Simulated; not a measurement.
The input:
Input:
```yaml
crystal:
  periodic: [false, false, false]
  atoms:
    - {symbol: S, position_ang: [-0.80955851, -0.03765018, 0.59460666]}
    - {symbol: S, position_ang: [0.80955851, 0.03765018, -0.59460666]}
    - {symbol: H, position_ang: [-1.71863123, -0.08126760, -0.40514565]}
    - {symbol: H, position_ang: [1.71863123, 0.08126760, 0.40514566]}
basis:
  gaussian:
    orbitals: aug-cc-pVDZ
total_charge: 1
magnetization: {spin_polarized: true, initial_magnetization: 1}
correlation: {method: mp2}
```

Problem. Give the total energy at the level MP2/aug-cc-pVDZ.

Solution. -796.190805 Ha

Problem. Estimate the number of basis functions that MP2/aug-cc-pVDZ returns for this input.

Solution. 72

Problem. What MP2 correlation energy does MP2/aug-cc-pVDZ give?

Solution. -0.2678 Eh

Problem. What SCF-reference <S^2> does MP2/aug-cc-pVDZ give?

Solution. 0.776
